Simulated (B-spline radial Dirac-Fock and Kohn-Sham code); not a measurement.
# Satellites and hypersatellites of the K lines of Fm⁷⁵⁺

System: the Fm⁷⁵⁺ ion, [Ar] 3d7.

These are calculated numbers from an atomic code on a B-spline grid; the model is multi-electron Dirac-Fock with separately optimised hole states, Breit and Lamb-shift corrections added in first order. Each two-hole energy is an average over J within one jj subconfiguration, not an observable level; in light atoms, where LS coupling holds, the j-resolved values are not observed lines, and for a K spectator the Kα1 hypersatellite is nearly forbidden. The model has no electron correlation.

Lines without a spectator: Kα2 (K-L2) 115409.5 eV, Kα1 (K-L3) 121238.4 eV, Kβ3 (K-M2) 135746.8 eV, Kβ1 (K-M3) 137232.3 eV. Shifts in eV with one spectator hole (a dash: not computed, or left out as unreliable):

```tsv
spectator hole	Kα2	Kα1	Kβ3	Kβ1
K (1s)	+1642.5	+1898.1	+2177.2	+2243.3
L2 (2p1/2)	+249.2	+377.1	–	+626.7
L3 (2p3/2)	+121.5	+159.4	+354.0	–
M2 (3p1/2)	–	+74.8	+124.8	+150.1
M3 (3p3/2)	+25.87	–	+84.0	+91.9
```
